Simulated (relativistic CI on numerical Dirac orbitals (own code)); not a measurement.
**Rf56+: sensitivity of the levels to the model**

Base calculation: Dirac-Coulomb-Breit CI, orbitals from a KLI potential per configuration, QED by a radiative potential, unscaled Slater integrals.

Configurations in the expansion (outside the closed core [Ar] 3d10): 4s2.4p6.4d10.4f2, 4s2.4p6.4d9.4f3, 4s2.4p5.4d10.4f3, 4s2.4p6.4d10.4f.5s, 4s2.4p6.4d10.4f.5p, 4s.4p6.4d10.4f3, 4s2.4p6.4d10.5s2, 4s2.4p6.4d9.4f2.5s, 4s2.4p6.4d10.5s.5p, 4s2.4p6.4d10.4f.5d, 4s2.4p6.4d9.4f.5s2, 4s2.4p6.4d9.4f2.5p, 4s2.4p6.4d10.5s.5d, 4s2.4p6.4d10.5p2, 4s2.4p6.4d10.4f.5f, 4p6.4d10.4f4. Levels of other configurations are missing.

The lowest level and the first level of each name with at least 55 % of one term (blank where a level has no safe partner in the second run):

```csv
Level,Base (cm⁻¹),Shift (cm⁻¹)
4s2.4p6.4d10.4f2 3H_4,0,0
4s2.4p6.4d10.4f2 3F_2,47187,-22464
4s2.4p6.4d10.4f2 3P_0,172198,-55363
4s2.4p6.4d10.4f2 3H_5,238654,-238654
4s2.4p6.4d10.4f2 3F_3,265987,-241264
4s2.4p6.4d10.4f2 1I_6,321627,
4s2.4p6.4d10.4f2 3P_1,361593,-244758
4s2.4p6.4d10.4f2 3H_6,507804,
4s2.4p6.4d10.4f2 3F_4,512956,
4s2.4p6.4d10.4f2 1S_0,710522,-432913
4s2.4p6.4d9.4f3 5G°_2,2851939,-130071
```

At this charge energies of transitions that change n are usually good to better than 1 %, and those within a shell (Δn = 0) to a few per cent.

Q: One thing was changed in a second run, which moved the levels as shown. Which?
A. QED terms removed
B. P86 correlation estimate
C. configuration mixing switched off
D. Breit term removed
E. non-relativistic limit
F. one mean potential for all configurations

A: E. Non-relativistic limit. Without relativity the fine structure collapses and s electrons lose their extra binding.

LS names give the leading component of a level, which can be under half, so a name can repeat, a term be missing and a line seem to break the LS rules.

Timing: of two timed runs behind this, the shorter needed 0.72 s of wall time and the longer 1.1 s, on one thread (processor not recorded).
